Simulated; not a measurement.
Consider the substitution at a C–N bond: `CNC(C)N` + `[SiH3]C[AsH2]` → `C[AsH]C[SiH3]` + `CC(N)N`.

Gas-phase electronic energies from the program, PBE0-D4/def2-TZVP geometries. CBS: MP2 limit from def2 TZ/QZ plus the TZ coupled-cluster correction, frozen cores. Functionals use def2-TZVPP. B3LYP here is the variant with VWN-RPA as its local correlation; programs differ in this. For As outer-core shells are correlated without core-valence functions, which leaves a few kJ/mol of doubt a bond. Scalar relativity is left out up to krypton. Each species was taken in one conformer, which may not be the lowest.

`CNC(C)N`:

Cartesian coordinates in Å:
```
C 0.921 0.133 1.794
N 0.250 0.699 0.643
C -0.274 -0.282 -0.280
C -1.237 0.403 -1.238
N 0.856 -0.928 -0.923
H 1.769 -0.462 1.453
H 0.276 -0.522 2.403
H 1.297 0.935 2.431
H -0.495 1.317 0.937
H -0.820 -1.086 0.248
H -1.616 -0.310 -1.973
H -2.096 0.830 -0.712
H -0.722 1.210 -1.768
H 0.545 -1.686 -1.516
H 1.346 -0.253 -1.500
```

`[SiH3]C[AsH2]`:

Z-matrix (Å, degrees):
```
Si
C 1 1.867
H 1 1.487 2 109.7
H 1 1.491 2 111.7 3 120.3
H 1 1.487 2 109.7 3 -119.5
As 2 1.981 1 114.3 3 59.8
H 2 1.093 1 111.0 3 -60.9
H 2 1.093 1 111.0 3 -179.5
H 6 1.526 2 95.8 1 -45.9
H 6 1.526 2 95.8 1 46.2
```

`C[AsH]C[SiH3]`:

```xyz
13

C    -0.805   -0.547   -2.188
As   -1.233    0.232   -0.431
C     0.614    0.441    0.241
Si    0.701    0.494    2.109
H    -0.084   -1.360   -2.105
H    -1.723   -0.920   -2.645
H    -0.396    0.239   -2.824
H    -1.481   -1.106    0.261
H     1.243   -0.370   -0.136
H     0.997    1.381   -0.166
H     2.082    0.808    2.568
H    -0.220    1.534    2.642
H     0.303   -0.823    2.674
```

`CC(N)N`:

Cartesian coordinates in Å:
```
C 0.953 -0.612 0.528
C -0.220 -0.119 -0.307
N 0.013 1.128 -1.011
N -1.353 0.116 0.566
H 0.723 -1.562 1.021
H 1.832 -0.768 -0.101
H 1.194 0.124 1.299
H -0.427 -0.872 -1.086
H 0.255 1.848 -0.338
H 0.785 1.033 -1.659
H -2.152 0.406 0.015
H -1.603 -0.722 1.074
```

| level | ΔE (kJ/mol) | difference from CCSD(T)/CBS |
| --- | --- | --- |
| PBE0-D4 | -40.4 | 4.1 |
| B3LYP-D4 | -39.7 | 4.8 |
| r2SCAN | -42.4 | 2.1 |
| r2SCAN0 | -42.1 | 2.4 |
| CAM-B3LYP | -38.0 | 6.5 |
| CCSD/def2-TZVPP | -43.7 | 0.8 |
| MP2/def2-QZVPP | -49.3 | -4.8 |
| HF/CBS(def2) | -40.2 | 4.3 |
| MP2/CBS(def2) | -49.4 | -4.9 |
| CCSD/CBS(def2) | -44.2 | 0.3 |
| CCSD(T)/CBS | -44.5 | 0 |

(1) What do rigid-rotor, harmonic-oscillator terms from PBE0-D4/def2-TZVP frequencies (298.15 K, 1 bar) make of the CCSD(T)/CBS value? (Best estimate.)

Largest T1 diagnostic among the species: 0.011.

## Answers

(1) The calculation gave: ΔZPE = +3.4 kJ/mol, ΔH = -40.1 kJ/mol, ΔS = 11 J/(mol·K), ΔG = -43.5 kJ/mol. Modes under 50 cm⁻¹ make the entropy rough.

At CCSD(T), def2-SVP lies +23.1 kJ/mol from the extrapolated value and def2-TZVPP +0.4 kJ/mol. In def2-TZVPP, CCSD(T) changes the Hartree–Fock value by −4.0 kJ/mol (the triples alone add −0.3 kJ/mol) and MP2 changes it by −8.9 kJ/mol.

CCSD(T)/CBS has its own doubt, a few kJ/mol and more with outer-core shells, so smaller differences from it don't rank the levels.

Wall-clock times of runs on species here (10 to 15 atoms): PBE0-D4/def2-TZVPP single point (4 runs), 3.4 to 6 s each; B3LYP-D4/def2-TZVPP single point (4 runs), 6.5 to 9.1 s each; CCSD(T)/def2-SVP single point (4 runs), 6 to 13 s each; MP2/def2-QZVPP single point (4 runs), 28 to 49 s each; PBE0-D4/def2-TZVP vibrational analysis (4 runs), 3.5 to 4.3 min each; CCSD(T)/def2-TZVPP single point (4 runs), 2.6 to 10 min each. They ran on 2 to 4 threads of various AMD EPYC, Arm Neoverse and Intel Xeon processors. The hosts were shared with other jobs. The program was a development build.
